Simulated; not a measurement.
Mn+, 24 electrons, occupied as [Ar] 3d5 4s1. Method: scalar-relativistic Kohn-Sham, PBE, spin-polarised, spherical densities, point nucleus; open shells are filled with parallel spins first; computed with a radial shooting solver on a logarithmic mesh with Libxc functionals.

Normalised radial functions P(r) = r R(r), r in bohr:

r,3s up,3d up,3d down
0.003005,0.0821,0.0000,0.0000
0.003913,0.1040,0.0000,0.0000
0.005136,0.1316,0.0000,0.0000
0.006688,0.1638,0.0000,0.0000
0.008778,0.2024,0.0001,0.0001
0.01143,0.2442,0.0002,0.0002
0.01488,0.2877,0.0004,0.0004
0.01954,0.3290,0.0008,0.0008
0.02544,0.3571,0.0017,0.0017
0.03312,0.3607,0.0036,0.0035
0.04348,0.3217,0.0074,0.0073
0.05661,0.2251,0.0148,0.0145
0.07372,0.0597,0.0288,0.0281
0.09676,-0.1744,0.0551,0.0538
0.126,-0.4220,0.0994,0.0970
0.1654,-0.6103,0.1734,0.1693
0.2153,-0.6169,0.2807,0.2738
0.2804,-0.3647,0.4242,0.4134
0.3681,0.1486,0.5975,0.5812
0.4793,0.7280,0.7607,0.7385
0.6241,1.1343,0.8759,0.8513
0.8191,1.1804,0.9004,0.8793
1.067,0.9007,0.8236,0.8106
1.389,0.5129,0.6740,0.6734
1.823,0.2060,0.4866,0.5024
2.374,0.0582,0.3107,0.3362
3.116,0.0097,0.1637,0.1872
4.057,0.0009,0.0697,0.0866
5.283,0.0000,0.0222,0.0317
6.934,0.0000,0.0044,0.0082
9.029,0.0000,0.0005,0.0014

3s up: eigenvalue -95.596 eV, 2 radial nodes at r = 0.0795, 0.343 bohr, <r> = 0.852 bohr, 90 % of the charge inside 1.28 bohr. 3d up: eigenvalue -16.353 eV, 0 radial nodes, <r> = 1.17 bohr, 90 % of the charge inside 2.03 bohr. 3d down (empty): eigenvalue -11.414 eV, 0 radial nodes, <r> = 1.22 bohr, 90 % of the charge inside 2.16 bohr.

The calculation behind this took 0.16 s on one thread (processor not recorded).
